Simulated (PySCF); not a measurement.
Computed shifts of a molecule C₃H₄O₃, PBE/pcSseg-1 in PySCF, GIAO, gas phase, equivalent atoms averaged, in ppm (number of nuclei): ¹³C: 198.8 (1), 119.3 (1), 118.6 (1). ¹H: 10.41 (1), 6.96 (2), 5.87 (1). References: ¹⁷O against H2O (σ = 334.3 ppm); ¹³C against TMS (σ = 182.0 ppm); ¹H against TMS (σ = 31.49 ppm), references at their B3LYP-D3(BJ)/def2-TZVP geometries, non-relativistic. Geometry optimised at r2SCAN-D4/def2-SVP. The values are those of a single conformer.

Task: Which structure fits?
A. O=CC1OCO1
B. CC1OC(=O)O1
C. O=C1OCCO1

Result: A, O=CC1OCO1
